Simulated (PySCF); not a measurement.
NMR parameters of [Nb(PH3)(CO)5]-

[Nb(PH3)(CO)5]-, [C5H3NbO5P]-, point group C1.

Geometry:
```csv
atom,x (Å),y (Å),z (Å)
Nb1,0.004,-0.005,-0.473
P2,-0.003,0.000,2.072
H3,1.136,-0.391,2.848
H4,-0.916,-0.802,2.833
H5,-0.246,1.182,2.844
C6,0.009,-0.014,-2.546
O7,0.013,-0.017,-3.707
C8,2.115,-0.003,-0.479
O9,3.274,0.000,-0.486
C10,-2.107,-0.004,-0.479
O11,-3.266,-0.001,-0.494
C12,-0.006,2.105,-0.486
O13,-0.014,3.264,-0.490
C14,-0.007,-2.117,-0.457
O15,-0.019,-3.276,-0.457
```

Total charge -1.

GIAO calculations in PySCF 2.14 on the PBE0-D3(BJ)/def2-SVP structure: isolated species, scalar relativity only through the core potential, equivalent atoms averaged; basis pcSseg-1 (def2-TZVP on Nb).

Question: Give the isotropic shieldings (ppm) with PBE0, wB97X-D.

Answer: 
```tsv
atoms	environment	PBE0	wB97X-D
P2	phosphorus bonded to Nb, 3 H	502.2	496.7
O7	oxygen bonded to C	-99.2	-102.8
O9/O11/O13/O15	oxygen bonded to C	-79.9	-81.1
C6	carbon bonded to Nb, O	-51.9	-54.7
C8/C10/C12/C14	carbon bonded to Nb, O	-43.1	-44.9
H3/H4/H5	hydrogen on a phosphorus bonded to Nb	27.57	27.90
HOMO–LUMO gap (eV)	–	3.85	6.86
```

Question: And the chemical shifts, against references computed in the same way?

Answer: 
| atoms | nucleus, reference | PBE0 | wB97X-D |
| --- | --- | --- | --- |
| P2 | $^{31}$P, H3PO4 | -192.1 | -189.6 |
| O7 | $^{17}$O, H2O | 433.7 | 436.0 |
| O9/O11/O13/O15 | $^{17}$O, H2O | 414.4 | 414.3 |
| C6 | $^{13}$C, TMS | 236.3 | 239.2 |
| C8/C10/C12/C14 | $^{13}$C, TMS | 227.5 | 229.5 |
| H3/H4/H5 | $^{1}$H, TMS | 3.70 | 3.48 |

Question: Which part of the shielding of P2 depends on the functional?

Answer: Diamagnetic: PBE0 965, wB97X-D 965 ppm; paramagnetic: PBE0 -463, wB97X-D -469 ppm. The diamagnetic part, set mainly by inner electrons, hardly moves; the paramagnetic part goes with low-lying magnetically allowed excitations and carries the spread.

Nb is described by an effective core potential, so it has no shielding of its own here; spin–orbit effects on the atoms bonded to it, which can be large, are absent, and the values of these neighbours are rough. Unscaled 17O shifts of doubly bonded oxygen tend to come out too high, by tens of ppm or more. Experimental scales use liquid or dissolved standards, which lie at an offset from isolated H2O (liquid H2O: subtract about 36 ppm) and H3PO4.

Wall times with 15 atoms in the input: wB97X-D/pcSseg-1 Nb:def2-TZVP NMR shielding, 84 s; PBE0/pcSseg-1 Nb:def2-TZVP NMR shielding, 87 s. They ran on one thread of Arm Neoverse V1. This isn't a like-for-like benchmark. The hosts were shared, so the times are rough.
